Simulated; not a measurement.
**Nudged elastic band run: BrH7W**

input.yaml

```yaml
crystal:
  periodic: [false, false, false]
  atoms:
    - { symbol: W, position_ang: [-0.596951, -0.60771, 0.31429] }
    - { symbol: H, position_ang: [0.017909, 0.011618, 1.770211] }
    - { symbol: H, position_ang: [1.003437, -0.223308, 0.197207] }
    - { symbol: H, position_ang: [-0.23102, 0.997094, 0.197001] }
    - { symbol: H, position_ang: [-1.733064, 0.309622, -0.542021] }
    - { symbol: H, position_ang: [0.331705, -1.733082, -0.543917] }
    - { symbol: H, position_ang: [-0.022872, -0.028002, -1.116704] }
    - { symbol: Br, position_ang: [2.381473, 2.474876, 1.769422] }
    - { symbol: H, position_ang: [1.431882, 1.489094, 1.338508] }
basis:
  gaussian: { orbitals: def2-SVP }
hamiltonian:
  xc: r2scan
neb:
  order_check: false
  images: 5
  f_tol: 0.05
  max_iterations: 60
  final_atoms:
    - { symbol: W, position_ang: [0.6027244, 0.62287996, 0.33166351] }
    - { symbol: H, position_ang: [-0.59459298, -0.61897123, 0.85197875] }
    - { symbol: H, position_ang: [1.45068166, -0.55917282, 1.19026971] }
    - { symbol: H, position_ang: [-0.60323175, 1.43641038, 1.19025236] }
    - { symbol: H, position_ang: [-0.99574408, 0.45733792, -0.20196063] }
    - { symbol: H, position_ang: [0.47369384, -0.97920288, -0.20106553] }
    - { symbol: H, position_ang: [0.23059186, 0.24219954, -1.25548722] }
    - { symbol: Br, position_ang: [2.26738363, 2.33190588, -0.16656122] }
    - { symbol: H, position_ang: [-0.24900759, -0.24318476, 1.64490727] }
  initial_path:
    images:
      - { positions_ang: [[-0.596951, -0.60771, 0.31429], [0.017909, 0.011618, 1.770211], [1.003437, -0.223308, 0.197207], [-0.23102, 0.997094, 0.197001], [-1.733064, 0.309622, -0.542021], [0.331705, -1.733082, -0.543917], [-0.022872, -0.028002, -1.116704], [2.381473, 2.474876, 1.769422], [1.431882, 1.489094, 1.338508]] }
      - { positions_ang: [[-0.39634119, -0.40393621, 0.20736361], [0.00563778, 0.00147114, 1.86789154], [1.2438787, -0.14670556, 0.13590635], [-0.15342123, 1.23923198, 0.13537305], [-1.72704442, 0.20665581, -0.37010846], [0.22379684, -1.72748307, -0.3709765], [-0.0070346, -0.01125062, -1.31989421], [2.21328511, 2.30380132, 1.49340072], [1.17974202, 1.22841722, 1.60504091]] }
      - { positions_ang: [[-0.19573139, -0.20016242, 0.10043722], [-0.00663344, -0.00867572, 1.96557208], [1.48432039, -0.07010313, 0.0746057], [-0.07582246, 1.48136995, 0.0737451], [-1.72102484, 0.10368961, -0.19819593], [0.11588868, -1.72188413, -0.198036], [0.0088028, 0.00550075, -1.52308442], [2.04509721, 2.13272664, 1.21737944], [0.92760204, 0.96774044, 1.87157382]] }
      - { positions_ang: [[0.00487842, 0.00361137, -0.00648917], [-0.01890467, -0.01882258, 2.06325262], [1.72476209, 0.00649931, 0.01330504], [0.00177631, 1.72350793, 0.01211715], [-1.71500526, 0.00072342, -0.02628339], [0.00798052, -1.7162852, -0.0250955], [0.0246402, 0.02225213, -1.72627462], [1.87690932, 1.96165196, 0.94135816], [0.67546206, 0.70706366, 2.13810672]] }
      - { positions_ang: [[0.20416041, 0.21003423, 0.10622839], [-0.21080077, -0.21887213, 1.65949466], [1.63340195, -0.18205806, 0.4056266], [-0.19989304, 1.62780874, 0.40482888], [-1.47525153, 0.15292826, -0.08484247], [0.16321829, -1.47059109, -0.08375217], [0.09329076, 0.09556793, -1.56934549], [2.00706742, 2.08506993, 0.5720517], [0.36730551, 0.39031418, 1.97370691]] }
      - { positions_ang: [[0.40344241, 0.4164571, 0.21894595], [-0.40269687, -0.41892168, 1.25573671], [1.5420418, -0.37061544, 0.79794815], [-0.40156239, 1.53210956, 0.79754062], [-1.23549781, 0.30513309, -0.14340155], [0.31845607, -1.22489698, -0.14240885], [0.16194131, 0.16888374, -1.41241635], [2.13722553, 2.20848791, 0.20274524], [0.05914896, 0.07356471, 1.80930709]] }
      - { positions_ang: [[0.6027244, 0.62287996, 0.33166351], [-0.59459298, -0.61897123, 0.85197875], [1.45068166, -0.55917282, 1.19026971], [-0.60323175, 1.43641038, 1.19025236], [-0.99574408, 0.45733792, -0.20196063], [0.47369384, -0.97920288, -0.20106553], [0.23059186, 0.24219954, -1.25548722], [2.26738363, 2.33190588, -0.16656122], [-0.24900759, -0.24318476, 1.64490727]] }
```

Command:

```bash
$ dft run input.yaml --threads 2 --pin off --max-ram 3072MiB --backend cpu --events-out ev --progress --plain --runs-dir out
```

Output, in part (warnings, iteration lines):

```
NEB end point (image 0): max|allowed force component| = 2.140e-2 eV/Å (the criterion of neb.relax_end_points is 1.000e-2)
NEB end point (image 6): max|allowed force component| = 1.775e-2 eV/Å (the criterion of neb.relax_end_points is 1.000e-2)
NEB iter   1: max|band force component| = 1.360e1 eV/Å  barrier→ = 5.3672 eV  barrier← = 8.1562 eV  Δτ_max = 0.2000 Å  (575 SCF iters)
NEB iter   2: max|band force component| = 5.744e0 eV/Å  barrier→ = 3.0681 eV  barrier← = 5.8572 eV  Δτ_max = 0.2000 Å  (203 SCF iters)
NEB iter   3: max|band force component| = 2.526e0 eV/Å  barrier→ = 1.9008 eV  barrier← = 4.6899 eV  Δτ_max = 0.1863 Å  (205 SCF iters)
NEB iter   4: max|band force component| = 1.632e0 eV/Å  barrier→ = 0.8627 eV  barrier← = 3.6517 eV  Δτ_max = 0.1978 Å  (196 SCF iters)
NEB iter   5: max|band force component| = 9.907e-1 eV/Å  barrier→ = 0.4841 eV  barrier← = 3.2731 eV  Δτ_max = 0.2000 Å  (179 SCF iters)
NEB iter   6: max|band force component| = 1.490e0 eV/Å  barrier→ = 0.6629 eV  barrier← = 3.4520 eV  Δτ_max = 0.1002 Å  (169 SCF iters)
NEB iter   7: max|band force component| = 8.301e-1 eV/Å  barrier→ = 0.6932 eV  barrier← = 3.4823 eV  Δτ_max = 0.1004 Å  (175 SCF iters)
NEB iter   8: max|band force component| = 5.657e-1 eV/Å  barrier→ = 0.6908 eV  barrier← = 3.4799 eV  Δτ_max = 0.2000 Å  (179 SCF iters)
NEB iter   9: max|band force component| = 7.552e-1 eV/Å  barrier→ = 0.6996 eV  barrier← = 3.4887 eV  Δτ_max = 0.1010 Å  (181 SCF iters)
NEB iter  10: max|band force component| = 5.742e-1 eV/Å  barrier→ = 0.5688 eV  barrier← = 3.3579 eV  Δτ_max = 0.1019 Å  (163 SCF iters)
NEB iter  11: max|band force component| = 6.396e-1 eV/Å  barrier→ = 0.4423 eV  barrier← = 3.2313 eV  Δτ_max = 0.1013 Å  (167 SCF iters)
NEB iter  12: max|band force component| = 5.770e-1 eV/Å  barrier→ = 0.3564 eV  barrier← = 3.1455 eV  Δτ_max = 0.1013 Å  (167 SCF iters)
NEB iter  13: max|band force component| = 5.516e-1 eV/Å  barrier→ = 0.2873 eV  barrier← = 3.0763 eV  Δτ_max = 0.1010 Å  (169 SCF iters)
NEB iter  14: max|band force component| = 5.945e-1 eV/Å  barrier→ = 0.2374 eV  barrier← = 3.0265 eV  Δτ_max = 0.1005 Å  (163 SCF iters)
NEB iter  15: max|band force component| = 6.504e-1 eV/Å  barrier→ = 0.1989 eV  barrier← = 2.9880 eV  Δτ_max = 0.1973 Å  (163 SCF iters)
NEB iter  16: max|band force component| = 9.063e-1 eV/Å  barrier→ = 0.1577 eV  barrier← = 2.9468 eV  Δτ_max = 0.1014 Å  (174 SCF iters)
NEB iter  17: max|band force component| = 1.039e0 eV/Å  barrier→ = 0.1476 eV  barrier← = 2.9367 eV  Δτ_max = 0.1009 Å  (164 SCF iters)
NEB iter  18: max|band force component| = 1.210e0 eV/Å  barrier→ = 0.1421 eV  barrier← = 2.9312 eV  Δτ_max = 0.2000 Å  (169 SCF iters)
NEB iter  19: max|band force component| = 1.036e0 eV/Å  barrier→ = 0.2950 eV  barrier← = 3.0841 eV  Δτ_max = 0.2000 Å  (174 SCF iters)
NEB iter  20: max|band force component| = 7.210e-1 eV/Å  barrier→ = 0.6092 eV  barrier← = 3.3983 eV  Δτ_max = 0.2000 Å  (179 SCF iters)
NEB iter  21: max|band force component| = 6.801e-1 eV/Å  barrier→ = 0.8098 eV  barrier← = 3.5989 eV  Δτ_max = 0.2000 Å  (176 SCF iters)
NEB iter  22: max|band force component| = 1.253e0 eV/Å  barrier→ = 0.8757 eV  barrier← = 3.6647 eV  Δτ_max = 0.1004 Å  (180 SCF iters)
NEB iter  23: max|band force component| = 1.513e0 eV/Å  barrier→ = 0.7716 eV  barrier← = 3.5607 eV  Δτ_max = 0.2000 Å  (176 SCF iters)
NEB iter  24: max|band force component| = 1.318e0 eV/Å  barrier→ = 0.5282 eV  barrier← = 3.3173 eV  Δτ_max = 0.2000 Å  (171 SCF iters)
NEB iter  25: max|band force component| = 1.666e0 eV/Å  barrier→ = 0.4948 eV  barrier← = 3.2839 eV  Δτ_max = 0.0962 Å  (171 SCF iters)
NEB iter  26: max|band force component| = 1.629e0 eV/Å  barrier→ = 0.3355 eV  barrier← = 3.1246 eV  Δτ_max = 0.2000 Å  (159 SCF iters)
NEB iter  27: max|band force component| = 1.439e0 eV/Å  barrier→ = 0.1233 eV  barrier← = 2.9124 eV  Δτ_max = 0.1994 Å  (173 SCF iters)
NEB iter  28: max|band force component| = 1.479e0 eV/Å  barrier→ = 0.1145 eV  barrier← = 2.9036 eV  Δτ_max = 0.0985 Å  (174 SCF iters)
NEB iter  29: max|band force component| = 1.152e0 eV/Å  barrier→ = 0.1108 eV  barrier← = 2.8999 eV  Δτ_max = 0.0987 Å  (167 SCF iters)
NEB iter  30: max|band force component| = 8.438e-1 eV/Å  barrier→ = 0.1078 eV  barrier← = 2.8969 eV  Δτ_max = 0.2000 Å  (160 SCF iters)
NEB iter  31: max|band force component| = 9.952e-1 eV/Å  barrier→ = 0.1066 eV  barrier← = 2.8957 eV  Δτ_max = 0.0994 Å  (165 SCF iters)
NEB iter  32: max|band force component| = 5.486e-1 eV/Å  barrier→ = 0.1059 eV  barrier← = 2.8950 eV  Δτ_max = 0.2000 Å  (159 SCF iters)
NEB iter  33: max|band force component| = 3.490e-1 eV/Å  barrier→ = 0.1081 eV  barrier← = 2.8972 eV  CI = image 1  Δτ_max = 0.2000 Å  (173 SCF iters)
NEB iter  34: max|band force component| = 7.164e-1 eV/Å  barrier→ = 0.1416 eV  barrier← = 2.9307 eV  CI = image 1  Δτ_max = 0.1014 Å  (172 SCF iters)
NEB iter  35: max|band force component| = 5.539e-1 eV/Å  barrier→ = 0.1323 eV  barrier← = 2.9213 eV  CI = image 1  Δτ_max = 0.2000 Å  (162 SCF iters)
NEB iter  36: max|band force component| = 4.062e-1 eV/Å  barrier→ = 0.1014 eV  barrier← = 2.8904 eV  CI = image 1  Δτ_max = 0.2000 Å  (166 SCF iters)
NEB iter  37: max|band force component| = 9.547e-1 eV/Å  barrier→ = 0.0927 eV  barrier← = 2.8817 eV  CI = image 1  Δτ_max = 0.2000 Å  (170 SCF iters)
NEB iter  38: max|band force component| = 1.208e0 eV/Å  barrier→ = 0.0807 eV  barrier← = 2.8697 eV  CI = image 1  Δτ_max = 0.2000 Å  (166 SCF iters)
NEB iter  39: max|band force component| = 1.108e0 eV/Å  barrier→ = 0.0671 eV  barrier← = 2.8562 eV  CI = image 1  Δτ_max = 0.2000 Å  (167 SCF iters)
NEB iter  40: max|band force component| = 2.059e0 eV/Å  barrier→ = 0.0800 eV  barrier← = 2.8691 eV  CI = image 2  Δτ_max = 0.1004 Å  (167 SCF iters)
NEB iter  41: max|band force component| = 1.368e0 eV/Å  barrier→ = 0.0875 eV  barrier← = 2.8766 eV  CI = image 1  Δτ_max = 0.2000 Å  (173 SCF iters)
NEB iter  42: max|band force component| = 2.143e0 eV/Å  barrier→ = 0.3708 eV  barrier← = 3.1599 eV  CI = image 2  Δτ_max = 0.2000 Å  (174 SCF iters)
NEB iter  43: max|band force component| = 2.724e0 eV/Å  barrier→ = 0.1567 eV  barrier← = 2.9457 eV  CI = image 1  Δτ_max = 0.2000 Å  (176 SCF iters)
NEB iter  44: max|band force component| = 2.137e0 eV/Å  barrier→ = 0.2022 eV  barrier← = 2.9913 eV  CI = image 1  Δτ_max = 0.2000 Å  (176 SCF iters)
NEB iter  45: max|band force component| = 2.515e0 eV/Å  barrier→ = 0.1874 eV  barrier← = 2.9765 eV  CI = image 1  Δτ_max = 0.2000 Å  (174 SCF iters)
NEB iter  46: max|band force component| = 2.595e0 eV/Å  barrier→ = 0.1636 eV  barrier← = 2.9526 eV  CI = image 1  Δτ_max = 0.2000 Å  (181 SCF iters)
NEB iter  47: max|band force component| = 2.623e0 eV/Å  barrier→ = 0.2557 eV  barrier← = 3.0448 eV  CI = image 1  Δτ_max = 0.2000 Å  (184 SCF iters)
NEB iter  48: max|band force component| = 2.601e0 eV/Å  barrier→ = 0.1724 eV  barrier← = 2.9615 eV  CI = image 1  Δτ_max = 0.2000 Å  (185 SCF iters)
NEB iter  49: max|band force component| = 1.591e0 eV/Å  barrier→ = -0.0468 eV  barrier← = 2.7422 eV  CI = image 1  Δτ_max = 0.2000 Å  (185 SCF iters)
NEB iter  50: max|band force component| = 2.695e0 eV/Å  barrier→ = -0.1428 eV  barrier← = 2.6463 eV  CI = image 1  Δτ_max = 0.0994 Å  (188 SCF iters)
NEB iter  51: max|band force component| = 8.980e-1 eV/Å  barrier→ = -0.0907 eV  barrier← = 2.6983 eV  CI = image 1  Δτ_max = 0.2000 Å  (166 SCF iters)
NEB iter  52: max|band force component| = 8.547e-1 eV/Å  barrier→ = -0.0584 eV  barrier← = 2.7307 eV  CI = image 1  Δτ_max = 0.2000 Å  (188 SCF iters)
NEB iter  53: max|band force component| = 4.755e-1 eV/Å  barrier→ = -0.0188 eV  barrier← = 2.7702 eV  CI = image 1  Δτ_max = 0.1985 Å  (180 SCF iters)
NEB iter  54: max|band force component| = 2.357e-1 eV/Å  barrier→ = -0.0029 eV  barrier← = 2.7862 eV  CI = image 1  Δτ_max = 0.1999 Å  (168 SCF iters)
NEB iter  55: max|band force component| = 2.710e-1 eV/Å  barrier→ = 0.0138 eV  barrier← = 2.8029 eV  CI = image 1  Δτ_max = 0.1001 Å  (175 SCF iters)
NEB iter  56: max|band force component| = 1.924e-1 eV/Å  barrier→ = 0.0159 eV  barrier← = 2.8050 eV  CI = image 1  Δτ_max = 0.1000 Å  (162 SCF iters)
NEB iter  57: max|band force component| = 1.252e-1 eV/Å  barrier→ = 0.0167 eV  barrier← = 2.8058 eV  CI = image 1  Δτ_max = 0.1000 Å  (154 SCF iters)
NEB iter  58: max|band force component| = 1.386e-1 eV/Å  barrier→ = 0.0170 eV  barrier← = 2.8061 eV  CI = image 1  Δτ_max = 0.0503 Å  (155 SCF iters)
NEB iter  59: max|band force component| = 2.188e-1 eV/Å  barrier→ = 0.0159 eV  barrier← = 2.8050 eV  CI = image 1  Δτ_max = 0.0250 Å  (154 SCF iters)
NEB iter  60: max|band force component| = 2.165e-1 eV/Å  barrier→ = 0.0159 eV  barrier← = 2.8050 eV  CI = image 1  Δτ_max = 0.0501 Å  (160 SCF iters)
Error: NEB band did not converge after 60 iterations: max|band force component| = 2.16e-1 eV/Å (threshold 5.0e-2); raise `neb.max_iterations` in a new run, which can start from the last band evaluated (`neb.initial_path`, with `crystal.atoms` and `neb.final_atoms` set to its first and last images), …
```

It did not converge within its limit. The band didn't meet its force threshold, so its energies are provisional: the largest band force was still 0.22 eV/Å, and over the last iterations the top stayed at 0.02 eV. Neighbouring images lie up to 3.1 Å apart, so the band is torn or far too coarse. The orbitals stay closed-shell, which can raise the energy where a bond breaks towards radicals; this wasn't checked here.

Final band (atoms are numbered from 1 in the order of the input):

```json
{"image": "0", "path coordinate (Å)": "0.00", "energy (kcal/mol)": "0.0", "Br8–H9 (Å)": "1.43", "W1–Br8 (Å)": "4.53", "W1–H9 (Å)": "3.09"}
{"image": "1", "path coordinate (Å)": "2.09", "energy (kcal/mol)": "0.4", "Br8–H9 (Å)": "1.45", "W1–Br8 (Å)": "4.55", "W1–H9 (Å)": "3.13"}
{"image": "2", "path coordinate (Å)": "5.20", "energy (kcal/mol)": "-44.6", "Br8–H9 (Å)": "2.41", "W1–Br8 (Å)": "2.55", "W1–H9 (Å)": "1.67"}
{"image": "3", "path coordinate (Å)": "8.30", "energy (kcal/mol)": "-58.0", "Br8–H9 (Å)": "3.92", "W1–Br8 (Å)": "2.44", "W1–H9 (Å)": "1.86"}
{"image": "4", "path coordinate (Å)": "11.40", "energy (kcal/mol)": "-29.2", "Br8–H9 (Å)": "4.20", "W1–Br8 (Å)": "2.43", "W1–H9 (Å)": "4.25"}
{"image": "5", "path coordinate (Å)": "14.49", "energy (kcal/mol)": "-28.1", "Br8–H9 (Å)": "4.55", "W1–Br8 (Å)": "2.47", "W1–H9 (Å)": "3.71"}
{"image": "6", "path coordinate (Å)": "17.59", "energy (kcal/mol)": "-64.3", "Br8–H9 (Å)": "4.03", "W1–Br8 (Å)": "2.44", "W1–H9 (Å)": "1.79"}
```

The run took 11 min on 2 threads of Intel(R) Xeon(R) Platinum 8488C (Sapphire Rapids), on a shared host, peak memory 0.19 GiB.
